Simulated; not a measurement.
I2+, configuration [Kr] 4d10 5s2 5p3. Calculated with a radial shooting solver on a logarithmic mesh with Libxc functionals: Dirac Kohn-Sham, SOGGA, spin-unpolarised, spherical densities, finite nucleus; open shells are shared between the two j in proportion to 2j + 1; Fermi nuclear charge, rms radius 4.75 fm.

Spin-orbit splittings of the eigenvalues, e(l+1/2) - e(l-1/2), with zeta = 2 splitting/(2l+1) and mean radii in bohr:

shell  occ.  splitting (eV)  zeta (eV)  <r> j=l-1/2  <r> j=l+1/2
2p        6           298.5      199.0      0.09849       0.1042
3p        6           56.17      37.45       0.3041       0.3157
3d       10           11.82      4.726       0.2865       0.2902
4p        6           10.98      7.318       0.7725       0.8008
4d       10           1.723     0.6894       0.9123       0.9236
5p        3           1.303     0.8687        2.150        2.229

Timing: the run behind this took 0.12 s on one thread (processor not recorded).
